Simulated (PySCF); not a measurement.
Isomers of C6H7NOS, mass 141.025 u with the commonest isotopes. The calculation used PBE0/def2-SVPD in PySCF (dipole) on a GFN2-xTB geometry, gas phase. One conformer each, none proved a minimum here; rigid rotors.

Question: Order these by rotational constant B, smallest first.
A. `[CH2:1]=[CH:2][CH2:3][O:4][c:5]1[cH:6][cH:7][n:8][s:9]1` with C1–C2–C3–O4 130°, C2–C3–O4–C5 73°, C3–O4–C5–C6 8°
B. `[N:1]#[C:2][C:3]1=[CH:4][S@:5](=[O:6])[CH2:7][CH2:8][CH2:9]1` with C3–C4–S5–O6 135°, C4–S5–C7–C8 -58°, S5–C7–C8–C9 76°, C7–C8–C9–C3 -47°
C. `[N:1]#[C:2][C@@H:3]1[CH2:4][CH:5]=[CH:6][S@@:7](=[O:8])[CH2:9]1` with C2–C3–C4–C5 -171°, C3–C4–C5–C6 10°, C5–C6–S7–O8 -82°, C6–S7–C9–C3 -57°

Answer: A (775.5 MHz), B (1000 MHz), C (1079 MHz).

Question: Order these by rotational constant C, largest first.
A. `[CH2:1]=[CH:2][CH2:3][O:4][c:5]1[cH:6][cH:7][n:8][s:9]1` with C1–C2–C3–O4 130°, C2–C3–O4–C5 73°, C3–O4–C5–C6 8°
B. `[N:1]#[C:2][C:3]1=[CH:4][S@:5](=[O:6])[CH2:7][CH2:8][CH2:9]1` with C3–C4–S5–O6 135°, C4–S5–C7–C8 -58°, S5–C7–C8–C9 76°, C7–C8–C9–C3 -47°
C. `[N:1]#[C:2][C@@H:3]1[CH2:4][CH:5]=[CH:6][S@@:7](=[O:8])[CH2:9]1` with C2–C3–C4–C5 -171°, C3–C4–C5–C6 10°, C5–C6–S7–O8 -82°, C6–S7–C9–C3 -57°

Answer: C (858.0 MHz), B (762.3 MHz), A (701.3 MHz).

Question: Order these by radius of gyration √(Σ m r²/M), smallest first.
A. `[CH2:1]=[CH:2][CH2:3][O:4][c:5]1[cH:6][cH:7][n:8][s:9]1` with C1–C2–C3–O4 130°, C2–C3–O4–C5 73°, C3–O4–C5–C6 8°
B. `[N:1]#[C:2][C:3]1=[CH:4][S@:5](=[O:6])[CH2:7][CH2:8][CH2:9]1` with C3–C4–S5–O6 135°, C4–S5–C7–C8 -58°, S5–C7–C8–C9 76°, C7–C8–C9–C3 -47°
C. `[N:1]#[C:2][C@@H:3]1[CH2:4][CH:5]=[CH:6][S@@:7](=[O:8])[CH2:9]1` with C2–C3–C4–C5 -171°, C3–C4–C5–C6 10°, C5–C6–S7–O8 -82°, C6–S7–C9–C3 -57°

Answer: C (2.110 Å), B (2.199 Å), A (2.315 Å).

```csv
SMILES,point group,Ia (u·Å²),Ib (u·Å²),Ic (u·Å²),κ,μa (D),μb (D),μc (D)
C=CCOc1ccns1,C1,139.76,651.68,720.64,-0.95,3.68,1.21,0.98
N#CC1=C[S@](=O)CCC1,C1,196.08,505.37,662.99,-0.74,1.03,4.67,0.86
N#C[C@@H]1CC=C[S@@](=O)C1,C1,197.97,468.49,588.99,-0.74,2.19,3.64,2.12
```

Run times: 3 timed runs behind this (TDDFT PBE0/def2-SVPD; inputs of 16 atoms) took 31 to 63 s of wall time each, on one thread of various AMD EPYC, Arm Neoverse and Intel Xeon processors. The hosts were shared, so the times are rough.
